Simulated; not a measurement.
Stepwise reaction of `CO[SiH](C)C` with hydrogen chloride, as a gas-phase model of exchange steps in deposition or etching. ΔE in kJ/mol; ΔG adds harmonic PBE0-D4 terms to CCSD(T)/CBS, at 1 bar.

Computed with an electronic-structure code on PBE0-D4/def2-TZVP structures; ΔE is electronic, products minus reactants. CCSD(T)/CBS adds triple-zeta CCSD(T) − MP2 to the extrapolated MP2 energy (def2 sets, frozen cores). This one scheme is used for every species. DFT in def2-TZVPP. B3LYP here is the variant with VWN-RPA as its local correlation; programs differ in this. One conformer a species, not always the lowest.

```json
{"step": "1", "reaction": "`CO[SiH](C)C` + HCl → `CO[SiH](C)Cl` + CH₄", "PBE-D4": "-115.2", "B3LYP-D4": "-119.7", "ωB97M-V": "-118.1", "CCSD(T)/CBS": "-117.2", "ΔG(400 K)": "-105.5"}
{"step": "2", "reaction": "`CO[SiH](C)Cl` + HCl → `CO[SiH](Cl)Cl` + CH₄", "PBE-D4": "-102.6", "B3LYP-D4": "-105.8", "ωB97M-V": "-104.3", "CCSD(T)/CBS": "-103.6", "ΔG(400 K)": "-93.3"}
```

Task: By hand: ΔE of the 2 steps together at CCSD(T)/CBS.

Result: (-117.2) + (-103.6) = -220.8 kJ/mol, or -110.4 kJ/mol a step.

In ΔE each step is higher than the one before. All are downhill at CCSD(T)/CBS. ΔG lies between -105.5 and -93.3 kJ/mol a step. PBE-D4 differs from CCSD(T)/CBS by 1.0 to 2.0 kJ/mol a step. Isolated molecules leave out the surface, adducts and barriers. Largest T1 diagnostic: 0.010.

Wall-clock times of runs on species here (2 to 15 atoms): PBE-D4/def2-TZVPP single point (5 runs), 0.25 to 2.9 s each; B3LYP-D4/def2-TZVPP single point (5 runs), 0.25 to 7 s each; PBE0-D4/def2-TZVP relaxation (5 runs), 0.65 to 32 s each; PBE0-D4/def2-TZVP vibrational analysis (5 runs), 1.5 s to 3.8 min each. They ran on 2 to 4 threads of Arm Neoverse V1 (where recorded). Some hosts were shared with other jobs. The program was a development build.
